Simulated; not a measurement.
Lr4+, 99 electrons, occupied as [Rn] 5f13. All-electron calculation, Dirac Kohn-Sham, HCTH/407, spin-unpolarised, spherical densities, point nucleus; open shells are shared between the two j in proportion to 2j + 1. Program: a radial shooting solver on a logarithmic mesh with Libxc functionals.

Normalised radial functions P(r) = r R(r) (large component), r in bohr:

r	6s1/2	6p3/2	5f7/2
0.001674	0.1321	0.0049	0.0000
0.001949	0.1401	0.0065	0.0000
0.002287	0.1477	0.0085	0.0000
0.002663	0.1538	0.0111	0.0000
0.0031	0.1583	0.0144	0.0000
0.003638	0.1607	0.0188	0.0000
0.004235	0.1598	0.0241	0.0000
0.00493	0.1551	0.0307	0.0000
0.00574	0.1456	0.0390	0.0000
0.006736	0.1295	0.0496	0.0001
0.007841	0.1075	0.0619	0.0001
0.009129	0.0782	0.0763	0.0002
0.01063	0.0416	0.0930	0.0003
0.01247	-0.0046	0.1125	0.0006
0.01452	-0.0541	0.1323	0.0010
0.0169	-0.1062	0.1521	0.0017
0.01968	-0.1568	0.1699	0.0029
0.02309	-0.2016	0.1835	0.0050
0.02688	-0.2284	0.1879	0.0083
0.03129	-0.2315	0.1798	0.0137
0.03672	-0.2011	0.1533	0.0227
0.04275	-0.1361	0.1080	0.0360
0.04977	-0.0379	0.0427	0.0559
0.05794	0.0824	-0.0386	0.0849
0.06799	0.2095	-0.1305	0.1280
0.07916	0.2990	-0.2067	0.1833
0.09215	0.3248	-0.2510	0.2536
0.1073	0.2624	-0.2429	0.3370
0.1259	0.0992	-0.1644	0.4323
0.1466	-0.1157	-0.0289	0.5179
0.1706	-0.3232	0.1369	0.5807
0.2002	-0.4433	0.2892	0.5985
0.2331	-0.3950	0.3529	0.5471
0.2714	-0.1751	0.2955	0.4143
0.3159	0.1549	0.1147	0.1986
0.3707	0.4847	-0.1547	-0.0997
0.4316	0.6357	-0.3917	-0.4146
0.5024	0.5370	-0.5110	-0.7126
0.5849	0.1965	-0.4491	-0.9463
0.6864	-0.3057	-0.1906	-1.0863
0.7991	-0.7576	0.1686	-1.1087
0.9302	-1.0525	0.5360	-1.0381
1.083	-1.1345	0.8189	-0.9031
1.271	-1.0165	0.9647	-0.7263
1.479	-0.7874	0.9501	-0.5532
1.722	-0.5299	0.8166	-0.3941
2.021	-0.2980	0.6062	-0.2542
2.353	-0.1476	0.4030	-0.1546
2.739	-0.0624	0.2369	-0.0865
3.189	-0.0217	0.1195	-0.0432
3.742	-0.0056	0.0477	-0.0177
4.357	-0.0012	0.0162	-0.0063
5.072	-0.0002	0.0044	-0.0019
5.904	0.0000	0.0009	-0.0004
6.929	0.0000	0.0001	-0.0001
8.066	0.0000	0.0000	0.0000

6s1/2: eigenvalue -113.78 eV, 5 radial nodes at r = 0.0123, 0.0523, 0.135, 0.295, 0.624 bohr, <r> = 1.15 bohr, 90 % of the charge inside 1.64 bohr. 6p3/2: eigenvalue -66.421 eV, 4 radial nodes at r = 0.0541, 0.151, 0.339, 0.746 bohr, <r> = 1.50 bohr, 90 % of the charge inside 2.15 bohr. 5f7/2: eigenvalue -54.479 eV, 1 radial node at r = 0.353 bohr, <r> = 0.960 bohr, 90 % of the charge inside 1.50 bohr.

Cost: the calculation behind this needed 0.26 s of wall time on one thread (processor not recorded).
